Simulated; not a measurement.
PBE against PBE0 for F2H2Si2, multiplicity 1. Each level is taken at its own relaxed geometries (where no basis is named, def2-TZVP; DFT functionals carry a dispersion term only where D3 is named).

The structure compared is the lowest at PBE0 among those that both levels reach and that pass the checks made (modes over 15 cm⁻¹, clear bonding, no singlet with degenerate open orbitals and, where defined, T1 under 0.022 for singlets or 0.03 for open shells and <S²> within 0.1 of the pure value). Its geometry at PBE0:

```xyz
6

F     -1.8316     0.9615     0.7642
Si     1.3328    -0.2791     0.3949
F     -1.8055    -1.0322    -0.7334
Si    -0.8470     0.0138    -0.0331
H      1.5559     1.2136     0.3538
H      1.5803    -0.6517    -1.0473
```
Charge 0, spin multiplicity 1.

| quantity | PBE | PBE0 | PBE − PBE0 |
|---|---|---|---|
| F[SiH](F)[SiH] (C1) above F[Si](F)=[SiH2] (Cs) (kcal/mol) | 9.6 | 5.6 | +4.0 |
| F[Si][SiH2]F (Cs) above F[Si](F)=[SiH2] (Cs) (kcal/mol) | 8.7 | 6.3 | +2.4 |
| F/[SiH]=[SiH]\F (C2) above F[Si](F)=[SiH2] (Cs) (kcal/mol) | 10.3 | 10.7 | -0.5 |
| mean F–Si bond (Å) | 1.605 | 1.582 | +0.022 |
| mean Si–H bond (Å) | 1.522 | 1.510 | +0.012 |
| mean Si–Si bond (Å) | 2.255 | 2.241 | +0.015 |
| highest mode (cm⁻¹) | 2052 | 2123 | -71 |
| harmonic zero-point energy (kcal/mol) | 12.77 | 13.26 | -0.49 |

Energy differences are electronic, without zero-point terms. The ab initio and DFT runs are restricted. Only some starts were tried; other isomers or loose complexes may lie lower. Modes are matched by rank, not by symmetry. 

PBE0 is itself an approximate functional, so these are differences between two approximations. Differences are taken before rounding.
Bonds are judged by distance (1.2 times the sum of covalent radii, 1.32 for bridging hydrogen, 1.5 where pieces are held stiffly; atoms across a flat four-ring of two O, N, S or halogen bridges, and doubly bridged s-block atoms, are not joined).
